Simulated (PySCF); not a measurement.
Cost against size for one kind of job: PySCF, GIAO PBE0/pcSseg-1 NMR shielding, non-relativistic, gas phase; work: shieldings, ring-centre shieldings, charges and field gradients. Hardware: an Arm Neoverse V2 with one thread, shared host. The host was shared with other jobs, so the times are rough. Peak memory is the resident size of the whole Python process, interpreter and libraries included.

```json
{"species (SMILES)": "O=COC1=C(F)C=[O+][BH2-]O1", "atoms": "14", "electrons": "74", "basis functions": "190", "SCF cycles": "16", "wall time": "29 s", "peak memory": "0.89 GiB"}
{"species (SMILES)": "COCc1cccnc1", "atoms": "18", "electrons": "66", "basis functions": "198", "SCF cycles": "14", "wall time": "26 s", "peak memory": "0.86 GiB"}
{"species (SMILES)": "C[C@@H](CF)[C@@H]1CSBS1", "atoms": "19", "electrons": "86", "basis functions": "217", "SCF cycles": "14", "wall time": "46 s", "peak memory": "0.89 GiB"}
{"species (SMILES)": "C[C@@H](F)CB1SCCS1", "atoms": "19", "electrons": "86", "basis functions": "217", "SCF cycles": "13", "wall time": "44 s", "peak memory": "0.89 GiB"}
{"species (SMILES)": "CC[C@@H]1SB(C)S[C@@H]1F", "atoms": "19", "electrons": "86", "basis functions": "217", "SCF cycles": "14", "wall time": "44 s", "peak memory": "1.0 GiB"}
{"species (SMILES)": "CCC[C@@H]1SBS[C@H]1F", "atoms": "19", "electrons": "86", "basis functions": "217", "SCF cycles": "14", "wall time": "45 s", "peak memory": "1.1 GiB"}
{"species (SMILES)": "FC1CSCBCSC1", "atoms": "19", "electrons": "86", "basis functions": "217", "SCF cycles": "14", "wall time": "?", "peak memory": "?"}
{"species (SMILES)": "CCC[C@@H]1SBS[C@@H]1F", "atoms": "19", "electrons": "86", "basis functions": "217", "SCF cycles": "14", "wall time": "44 s", "peak memory": "1.0 GiB"}
{"species (SMILES)": "CC[C@@H]1SB(C)S[C@H]1F", "atoms": "19", "electrons": "86", "basis functions": "217", "SCF cycles": "14", "wall time": "?", "peak memory": "?"}
```

Problem. Estimate the withheld figures.

Solution. `FC1CSCBCSC1`: 51 s, 0.97 GiB; `CC[C@@H]1SB(C)S[C@H]1F`: 44 s, 1.0 GiB.
